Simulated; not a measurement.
Reactions of `NC[SiH](Cl)Cl`.

Program: an electronic-structure code. Geometries: PBE0-D4/def2-TZVP. ΔE: electronic, gas phase. CBS: MP2 limit from def2 TZ/QZ plus the TZ coupled-cluster correction, frozen cores. This one scheme is used for every species. DFT in def2-TZVPP. Elements past krypton have def2 core potentials. For Ge, Sb outer-core shells are correlated without core-valence functions, which leaves a few kJ/mol of doubt a bond. Scalar relativity is left out up to krypton. One conformer a species, not always the lowest.

```json
{"reaction": "`NC[SiH](Cl)Cl` + `[NH2][GeH2][Cl]` → `[Cl][GeH2][NH][SiH](Cl)Cl` + CH₃NH₂", "ωB97X-V (kcal/mol)": "-16.8", "r2SCAN-D4 (kcal/mol)": "-15.9", "CCSD(T)/CBS(def2) (kcal/mol)": "-17.7"}
{"reaction": "`NC[SiH](Cl)Cl` + H₂ → dichlorosilane + CH₃NH₂", "ωB97X-V (kcal/mol)": "-4.5", "r2SCAN-D4 (kcal/mol)": "-2.8", "CCSD(T)/CBS(def2) (kcal/mol)": "-4.1"}
{"reaction": "`NC[SiH](Cl)Cl` + `BNC` → `BN(C)CN` + dichlorosilane", "ωB97X-V (kcal/mol)": "10.2", "r2SCAN-D4 (kcal/mol)": "11.0", "CCSD(T)/CBS(def2) (kcal/mol)": "10.4"}
{"reaction": "`NC[SiH](Cl)Cl` + `O[SiH2]O` → `O[SiH2]O[SiH](Cl)Cl` + CH₃NH₂", "ωB97X-V (kcal/mol)": "-30.0", "r2SCAN-D4 (kcal/mol)": "-29.8", "CCSD(T)/CBS(def2) (kcal/mol)": "-30.6"}
{"reaction": "`NC[SiH](Cl)Cl` + `[OH][SbH2]` → `NC[O][SbH2]` + dichlorosilane", "ωB97X-V (kcal/mol)": "10.6", "r2SCAN-D4 (kcal/mol)": "11.5", "CCSD(T)/CBS(def2) (kcal/mol)": "11.7"}
{"reaction": "`NC[SiH](Cl)Cl` + HCl → trichlorosilane + CH₃NH₂", "ωB97X-V (kcal/mol)": "-22.5", "r2SCAN-D4 (kcal/mol)": "-22.8", "CCSD(T)/CBS(def2) (kcal/mol)": "-22.7"}
{"reaction": "`NC[SiH](Cl)Cl` + `[OH][GeH3]` → `Cl[SiH](Cl)[O][GeH3]` + CH₃NH₂", "ωB97X-V (kcal/mol)": "-31.6", "r2SCAN-D4 (kcal/mol)": "-31.0", "CCSD(T)/CBS(def2) (kcal/mol)": "-32.2"}
{"reaction": "`NC[SiH](Cl)Cl` + `O[SiH2]O` → `O[SiH](O)C[SiH](Cl)Cl` + NH₃", "ωB97X-V (kcal/mol)": "-27.8", "r2SCAN-D4 (kcal/mol)": "-29.2", "CCSD(T)/CBS(def2) (kcal/mol)": "-29.3"}
```

Largest T1 diagnostic: 0.014, for `[OH][SbH2]`.

Wall times of runs on species here (2 to 14 atoms): PBE0-D4/def2-TZVPP single point (18 runs), 0.05 to 13 s each on 2 to 4 threads, plus one NVIDIA H100 GPU for 3 of the runs; PBE0-D4/def2-TZVP vibrational analysis (13 runs), 0.15 s to 2.5 min each on 2 to 4 threads. They ran on various AMD EPYC, Arm Neoverse and Intel Xeon processors (where recorded). Some hosts and some GPUs were shared, and the program was a development build.
